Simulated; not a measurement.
Someone proposes this structure and relaxes it. WF5 (intended: SMILES [F][W]([F])([F])([F])[F]), bond W1-F6 stretched by 0.9 A.

```xyz
6

W      0.0292     0.0462    -0.0044
F      0.9614    -0.6755     1.4085
F     -1.2473     0.4359    -1.2780
F      0.8670     1.6364     0.6055
F      1.1986     0.3837    -1.4685
F     -1.8089    -1.8269     0.7367
```
Charge 0, spin multiplicity 2.

Level of theory: PBE0/def2-TZVP with def2 ECPs, unrestricted.

After 17 energy evaluations the energy has fallen by 89.9 kcal/mol and the intended bonds are there. Against the start: Newly counted as bonds: W1–F6 (2.73 → 1.81 Å). The end point (C2v): minimum.

Final geometry:
Bonds (Å): W1–F2 1.885, W1–F3 1.885, W1–F4 1.831, W1–F5 1.831, W1–F6 1.812; angles (°): F2–W1–F3 179.6, F2–W1–F4 89.9, F2–W1–F5 89.9, F2–W1–F6 90.2, F3–W1–F4 89.9, F3–W1–F5 89.9, F3–W1–F6 90.2, F4–W1–F5 108.9, F4–W1–F6 125.6, F5–W1–F6 125.6.

At the end point <S²> = 0.75. Spin–orbit coupling is left out, which matters for heavy atoms. The multiplicity was held at 2, as expected for d¹ W(V); other spin states were not compared. Bonds are judged by distance (1.2 times the sum of covalent radii, 1.32 for bridging hydrogen, 1.5 where pieces are held stiffly; atoms across a flat four-ring of two O, N, S or halogen bridges, and doubly bridged s-block atoms, are not joined).
